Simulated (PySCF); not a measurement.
**Two-dimensional NMR puzzle**

Compound of formula C₅H₉FO. Correlations simulated from computed shifts and the bond graph:

HSQC (one-bond C–H):
```
  δH    δC
2.34  43.4
2.00  28.0
1.03  23.8
```

COSY cross peaks (H two or three bonds apart, from the bond graph; peaks can be absent where the dihedral angle is near 90°):
```
  δH    δH
2.34  2.00
2.00  1.03
```

HMBC (two and three bonds, from the bond graph):
```
  δH                 δC
2.34  172.8, 28.0, 23.8
2.00  172.8, 43.4, 23.8
1.03   43.4, 28.0, 23.8
```

Carbons without hydrogens: δ 172.8.

Calculated, not measured (PySCF 2.14.0 with density-fitted response routines): geometry: GFN2-xTB, GIAO PBE0/pcSseg-1 shieldings. One computed conformer, gas phase, non-relativistic Hamiltonian, averaged over atoms made equivalent by symmetry, fast rotation or ring inversion.

Shifts are taken against calculated references (same method and geometry level): TMS for ¹H (31.72 ppm), ¹³C (186.93 ppm).

Exchangeable hydrogens are left out of these lists.

Q: Assemble the structure.

A: SMILES CC(C)CC(=O)F.

Mapped SMILES: `[CH3:1][CH:2]([CH3:3])[CH2:4][C:5](=[O:6])[F:7]`. Hydrogens are named by the atom that carries them.

δC 172.8 is C5, a carbonyl carbon. δC 43.4 is C4, an sp3 CH2 α to a carbonyl (δH 2.34). δC 28.0 is C2, an sp3 CH (δH 2.00). δC 23.8 is C1/C3, a methyl carbon (δH 1.03). HMBC from δH 2.34 reaches the proton-free carbon C5. HMBC from δH 2.00 reaches the proton-free carbon C5. COSY links 2.34–2.00, 2.00–1.03.

The data come from this structure; uniqueness wasn't tested.

Shifts are as computed. Against solution values, carbons near 30 ppm lie about +3 ppm off and those near 130 ppm about +5 ppm. Of 1211 compounds with measured shifts, 218 miss one by over three times the rms of a fit or turn the order of signals round; such compounds aren't used in these exercises.

The PBE0/pcSseg-1 NMR shielding run behind this (16 atoms in its input) needed 19 s (wall time) on one thread of AMD EPYC 7R43, with a peak memory of 0.68 GiB. The host was shared with other jobs.
